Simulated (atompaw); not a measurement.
# mercury (Hg) PAW (atompaw): all-electron and pseudo phase curves

- Element: Hg (Z = 80)
- Generator: atompaw 4.2.0.5
- Type: PAW
- Functional: PBE
- Relativity: scalar-relativistic
- Frozen core: [Xe] 4f14
- Valence charge: 12
- Reference configuration: 5d10 6s1 6p1
- Partial waves: 6s (bound): rc 2.60 bohr; 6s channel at 0.15 Ry: rc 2.50 bohr; 6p (bound): rc 2.60 bohr; 6p channel at 0.25 Ry: rc 2.60 bohr; 5d (bound): rc 2.60 bohr; 5d channel at 2.05 Ry: rc 2.45 bohr
- Local potential: troulliermartins scheme with l = 3 at 0 Ry, radius 2.15 bohr
- Core correction: smooth core density matched at 1.45 bohr
- Augmentation charge: besselshape compensation charge, radius 2.50 bohr; PAW radius 2.60 bohr; waves and projectors: custom rrkj gramschmidtortho

The phase is arctan(r·u′/u) with u = r·R(r), unwrapped; energies in Ry, scanned from -3 to 5 Ry. A pole is an energy at which the radial function vanishes at the test radius. The pseudo phase is shifted by a multiple of π to meet the all-electron one at the reference energy, and phase errors are pseudo minus all-electron; the curves can meet again beyond the range given. Levels narrower than the energy grid can be missing from the lists of poles. n/a: not evaluated, since a narrow level or a reset projector energy made the automatic matching unsafe.

Question: For each channel, where are the poles, and over which energies does the pseudopotential scatter like the atom?

Answer:

| channel | radius (bohr) | reference energy (Ry) | poles, all-electron | poles, pseudo | unbroken range about the reference energy with phases within 0.05 rad | phase error 1 Ry above the reference energy (rad) |
| --- | --- | --- | --- | --- | --- | --- |
| s | 2.61 | -0.62 | 1.07 | -2.52, 1.07 | -2.4 to 4.4 | +0.000 |
| p | 2.61 | -0.15 | 2.78 | 2.88 | n/a | n/a |
| d | 2.61 | -0.88 | -0.63 | -0.63 | the whole range | +0.001 |

Note: ghost state, extra bound levels that the all-electron valence spectrum of the same l lacks: s at -34.4 eV. A true bound ghost makes a file unfit for plane-wave use.

Phases in the p channel:

```csv
E (Ry),all-electron,pseudo
-3.00,1.329,1.326
-2.52,1.301,1.299
-2.04,1.262,1.261
-1.56,1.205,1.205
-1.08,1.111,1.111
-0.60,0.926,0.925
-0.12,0.457,0.457
0.36,-0.521,-0.521
0.84,-1.113,-1.114
1.32,-1.340,-1.344
1.80,-1.452,-4.551
2.28,-1.520,-4.651
2.76,-1.569,-4.702
3.24,-1.609,-4.741
3.72,-1.646,-4.776
4.20,-1.683,-4.811
4.68,-1.726,-4.850
```

The atompaw run behind this took 8.8 s (wall time) on one thread (processor not recorded).
